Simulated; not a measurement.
Reaction (cleavage of the Si–Si bond): `C=C[SiH](O)[SiH2]O` + `[NH2][GaH][OH]` → `[NH2][GaH][O][SiH2]O` + `C=C[SiH2]O`

Gas-phase electronic energies from the program, PBE0-D4/def2-TZVP geometries. CBS: MP2 limit from def2 TZ/QZ plus the TZ coupled-cluster correction, frozen cores. Functionals use def2-TZVPP. For Ga outer-core shells are correlated without core-valence functions, which leaves a few kJ/mol of doubt a bond. Scalar relativity is left out up to krypton. One conformer a species, not always the lowest.

`C=C[SiH](O)[SiH2]O`:

```xyz
14

C    -1.694    1.105    0.840
C    -1.589   -0.219    0.770
Si   -0.225   -1.091   -0.134
O     0.281   -2.346    0.825
Si    1.583    0.355   -0.549
O     1.015    1.653   -1.415
H    -0.963    1.766    0.381
H    -2.521    1.591    1.349
H    -2.358   -0.827    1.246
H    -0.732   -1.650   -1.425
H     0.682   -3.097    0.385
H     2.656   -0.359   -1.308
H     2.209    0.807    0.729
H     1.655    2.311   -1.693
```

`[NH2][GaH][OH]`:

Z-matrix (Å, degrees):
```
N
Ga 1 1.813
H 1 1.005 2 123.2
H 1 1.005 2 124.9 3 180.0
O 2 1.789 1 117.7 3 -180.0
H 2 1.547 1 124.0 3 0.0
H 5 0.959 2 114.5 1 0.0
```

`[NH2][GaH][O][SiH2]O`:

Cartesian coordinates in Å:
```
N -0.315 -1.612 1.145
Ga -1.366 -0.150 1.057
O -0.774 1.091 -0.097
Si 0.394 1.109 -1.217
O 1.622 0.054 -0.872
H 0.483 -1.711 0.537
H -0.512 -2.437 1.682
H -2.647 0.150 1.867
H 0.943 2.488 -1.301
H -0.131 0.652 -2.526
H 2.303 0.367 -0.275
```

`C=C[SiH2]O`:

```xyz
10

C     1.070   -1.221    0.234
C     0.080   -0.807   -0.554
Si   -0.922    0.715   -0.196
O    -0.313    1.546    1.093
H     1.333   -0.686    1.142
H     1.654   -2.111    0.015
H    -0.144   -1.387   -1.449
H    -0.949    1.567   -1.419
H    -2.314    0.361    0.175
H     0.506    2.024    0.959
```

```
             level  ΔE (kJ/mol)  difference from CCSD(T)/CBS
           PBE0-D4       -136.4                         15.8
           ωB97X-V       -149.4                          2.8
           ωB97M-V       -156.2                         -4.0
            B2PLYP       -156.9                         -4.7
               PBE       -126.9                         25.3
    MP2/def2-TZVPP       -161.3                         -9.1
   CCSD/def2-TZVPP       -158.0                         -5.8
CCSD(T)/def2-TZVPP       -155.3                         -3.1
SCS-MP2/def2-QZVPP       -162.4                        -10.2
    CCSD/CBS(def2)       -154.9                         -2.7
       CCSD(T)/CBS       -152.2                            0
```

Largest T1 diagnostic among the species: 0.014.

From PBE to PBE0 (25 % exact exchange), in def2-TZVPP and without D4, ΔE moves by −9.9 kJ/mol. In def2-TZVPP, CCSD(T) changes the Hartree–Fock value by +21.7 kJ/mol (the triples alone add +2.7 kJ/mol) and MP2 changes it by +15.6 kJ/mol.

CCSD(T)/CBS has its own doubt, a few kJ/mol and more with outer-core shells, so smaller differences from it don't rank the levels.

Wall times of runs on species here (7 to 14 atoms): PBE0-D4/def2-TZVPP single point (4 runs), 1.8 to 5.5 s each on 2 to 4 threads, plus one NVIDIA H100 GPU for one of the runs; wB97X-V/def2-TZVPP single point (4 runs), 3 to 16 s each on 2 to 4 threads, plus one NVIDIA H100 GPU for one of the runs; B97M-V/def2-TZVPP single point (2 runs), 4.1 to 19 s each on 2 threads; MP2/def2-QZVPP single point (4 runs), 4.4 to 40 s each on 2 to 4 threads, plus one NVIDIA H100 GPU for one of the runs; CCSD(T)/def2-TZVPP single point (4 runs), 4.6 s to 5.2 min each on 2 to 4 threads, plus one NVIDIA H100 GPU for one of the runs; PBE0-D4/def2-TZVP vibrational analysis (2 runs), 56 s to 4 min each on 2 threads. They ran on AMD EPYC 7R13 or Arm Neoverse V2 (where recorded). Some hosts and some GPUs were shared, and the program was a development build.
